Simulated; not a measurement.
The californium ion Cf2+, configuration [Rn] 5f10. Calculated with a radial shooting solver on a logarithmic mesh with Libxc functionals: Dirac Kohn-Sham, BLYP, spin-unpolarised, spherical densities, point nucleus; open shells are shared between the two j in proportion to 2j + 1.

Radial electron density D(r) = 4 pi r^2 rho(r):

```
   r/bohr * D(r) (the largest magnitude, 192, reaches the edge; | marks zero)
 0.002229 |                      *
 0.002595 |                         *
 0.002997 |                             *
 0.003489 |                                *
  0.00403 |                                    *
 0.004654 |                                       *
 0.005418 |                                         *
 0.006257 |                                           *
 0.007284 |                                            *
 0.008412 |                                            *
 0.009793 |                                           *
  0.01131 |                                         *
  0.01306 |                                        *
  0.01521 |                                      *
  0.01756 |                                      *
  0.02044 |                                        *
  0.02361 |                                           *
  0.02749 |                                                *
  0.03174 |                                                    *
  0.03666 |                                                      *
  0.04268 |                                                     *
  0.04929 |                                                  *
  0.05738 |                                              *
  0.06627 |                                            *
  0.07714 |                                             *
  0.08909 |                                                  *
   0.1029 |                                                     *
   0.1198 |                                                    *
   0.1383 |                                              *
    0.161 |                                     *
    0.186 |                                  *
   0.2165 |                                    *
   0.2501 |                                       *
   0.2888 |                                      *
   0.3362 |                               *
   0.3883 |                      *
    0.452 |               *
    0.522 |             *
   0.6077 |             *
   0.7018 |            *
   0.8105 |         *
   0.9436 |       *
     1.09 |     *
    1.269 |    *
    1.465 |   *
    1.706 | *
     1.97 |*
    2.275 |*
    2.648 *
    3.058 *
    3.561 *
    4.112 *
    4.787 *
    5.529 *
```

D(r) has 4 maxima, at r = 0.00777, 0.0382, 0.108, 0.262 bohr, and minima at 0.0165, 0.0673, 0.189 bohr, inside which lie 2.11, 10.80, 30.21 electrons.

The calculation behind this needed 0.21 s on one thread (processor not recorded).
